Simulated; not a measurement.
Trend from Ne+ to Rn+: ionisation energy by Delta-SCF between NIST ground configurations, and size. Method: Dirac Kohn-Sham, BLYP, spin-unpolarised, spherical densities, finite nucleus; open shells fill j = l - 1/2 first; Fermi nuclear charge, rms radius of each element as measured or else 0.836 A^(1/3) + 0.57 fm; computed with a radial shooting solver on a logarithmic mesh with Libxc functionals.

\begin{tabular}{lrrrrrrr}
species & configuration & configuration of the ion & IE (eV) & NIST (eV) & kind & -e(HOMO) (eV) & r at 0.001 e/bohr^3 (bohr) \\ \hline
Ne+ & [He] 2s2 2p5 & [He] 2s2 2p4 & 43.244 & 40.963 & exp. & 32.249 (2p3/2) & 2.64 \\
Ar+ & [Ne] 3s2 3p5 & [Ne] 3s2 3p4 & 28.427 & 27.630 & exp. & 21.896 (3p3/2) & 3.45 \\
Kr+ & [Ar] 3d10 4s2 4p5 & [Ar] 3d10 4s2 4p4 & 24.722 & 24.360 & exp. & 19.117 (4p3/2) & 3.75 \\
Xe+ & [Kr] 4d10 5s2 5p5 & [Kr] 4d10 5s2 5p4 & 21.039 & 20.975 & semi-emp. & 16.336 (5p3/2) & 4.13 \\
Rn+ & [Hg] 6p5 & [Hg] 6p4 & 18.905 & 19.0 & theory & 14.582 (6p3/2) & 4.28 \\
\end{tabular}

Reference values: NIST Atomic Spectra Database (exp. = measured, semi-emp. = semi-empirical, theory = theoretical value adopted there). Spin polarisation and multiplet splitting are left out, so open shells lie too high by an amount that depends on their filling.

Beside tabulated values, note that spin-unpolarised runs miss the spin-polarisation part of the exchange energy of open shells.

Time and hardware: 10 timed runs behind this took 0.04 to 0.16 s of wall time each (median 0.095 s), on one thread (processor not recorded).
